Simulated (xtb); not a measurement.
Cl4Pt, charge -2, singlet, at a GFN2-xTB geometry (such geometries of metal compounds can be far from the true shape).

Here is a job for xtb.
```
$ xtb mol.xyz --gfn 2 --chrg -2 --vomega --json

# file mol.xyz
5

Pt     0.00000000    -0.00000000     0.00000000
Cl     2.15416113    -0.88643382     0.05491437
Cl     0.88652359     2.15481268     0.00699610
Cl    -2.15416113     0.88643382    -0.05491437
Cl    -0.88652359    -2.15481268    -0.00699610
```

Question: What does this run give for the vertical electron affinity (with the method's empirical shift), vertical ionisation energy (with the method's empirical shift)?

Answer: 
```yaml
vertical electron affinity (with the method's empirical shift): -7.88 eV
vertical ionisation energy (with the method's empirical shift): -0.43 eV
```
